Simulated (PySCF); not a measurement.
Method: PySCF 2.14.0 with B3LYP-D3(BJ)/def2-TZVP // B3LYP-D3(BJ)/def2-SVP. Gas-phase values, no solvent. One relaxed conformer stands for a flexible species; it need not be the lowest. B3LYP has the VWN-RPA correlation part, as in Gaussian. Delta-SCF ions had no search for a lower state. Excitations are Tamm–Dancoff values on a coarser integration grid. The basis has no diffuse functions, so Rydberg states are missing or too high.

Reference species (SMILES): `[N](C)(C)[In]([SiH3])[N](C)C` (C–N–In–Si torsion 13°, Si–In–N–C torsion -166°) (neutral, multiplicity 1).

| Property | Result |
|---|---|
| brightest of the four lowest singlets (TDA) | 3.65 eV |
| HOMO | -5.36 eV |
| vertical ionisation energy (Delta-SCF) | 6.96 eV |
| HOMO–LUMO gap | 4.09 eV |

Changed species: `[SiH3][In]([SiH3])[SiH3]` (0 of 3 SiH3 replaced by N(CH3)2; the reference has 2 of 3 SiH3 replaced by N(CH3)2).

Problem. What does the change do to the brightest of the four lowest singlets (TDA), HOMO, vertical ionisation energy (Delta-SCF) and HOMO–LUMO gap?

Solution. the brightest of the four lowest singlets (TDA) rises by 1.86 eV, to 5.51 eV; the HOMO falls by 1.46 eV, to -6.82 eV; the vertical ionisation energy (Delta-SCF) increases by 1.65 eV, to 8.61 eV; the HOMO–LUMO gap stays essentially unchanged.
